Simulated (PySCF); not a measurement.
A homologous series of growing length: n-germane fluoro/fluoro. All species are isolated molecules in the gas phase. One relaxed conformer stands for each flexible species; it need not be the lowest. Strings in code marks are SMILES.

Computed with PBE-D3(BJ)/def2-TZVP // PBE-D3(BJ)/def2-SVP run with PySCF. Excitations are Tamm–Dancoff values on a coarser integration grid. The basis has no diffuse functions, so Rydberg states are missing or too high.

```json
[
 {"species": "n = 1 (`[GeH2]([F])[F]`)", "S1 oscillator strength": "0.000", "S1 excitation (TDA) (eV)": "7.61", "T1 excitation (TDA) (eV)": "6.95"},
 {"species": "n = 2 (`[F][GeH2][GeH2][F]` (F–Ge–Ge–F torsion 177°))", "S1 oscillator strength": "0.007", "S1 excitation (TDA) (eV)": "5.35", "T1 excitation (TDA) (eV)": "4.76"},
 {"species": "n = 3 (`[GeH2]([GeH2][F])[GeH2][F]` (F–Ge–Ge–Ge torsion 178°, Ge–Ge–Ge–F torsion 178°))", "S1 oscillator strength": "0.091", "S1 excitation (TDA) (eV)": "5.32", "T1 excitation (TDA) (eV)": "4.61"},
 {"species": "n = 4 (`[F][GeH2][GeH2][GeH2][GeH2][F]`)", "S1 oscillator strength": "0.423", "S1 excitation (TDA) (eV)": "5.29", "T1 excitation (TDA) (eV)": "4.44"},
 {"species": "n = 5 (`[GeH2]([F])[GeH2][GeH2][GeH2][GeH2][F]`)", "S1 oscillator strength": "0.607", "S1 excitation (TDA) (eV)": "4.92", "T1 excitation (TDA) (eV)": "4.18"},
 {"species": "n = 7 (`[GeH2]([GeH2][GeH2][GeH2][GeH2][GeH2][GeH2][F])[F]`)", "S1 oscillator strength": "1.60", "S1 excitation (TDA) (eV)": "4.57", "T1 excitation (TDA) (eV)": "3.90"},
 {"species": "n = 8 (`[F][GeH2][GeH2][GeH2][GeH2][GeH2][GeH2][GeH2][GeH2][F]`)", "S1 oscillator strength": "1.95", "S1 excitation (TDA) (eV)": "4.39", "T1 excitation (TDA) (eV)": "3.79"},
 {"species": "n = 9 (`[F][GeH2][GeH2][GeH2][GeH2][GeH2][GeH2][GeH2][GeH2][GeH2][F]`)", "S1 oscillator strength": "2.26", "S1 excitation (TDA) (eV)": "4.25", "T1 excitation (TDA) (eV)": "3.71"}
]
```
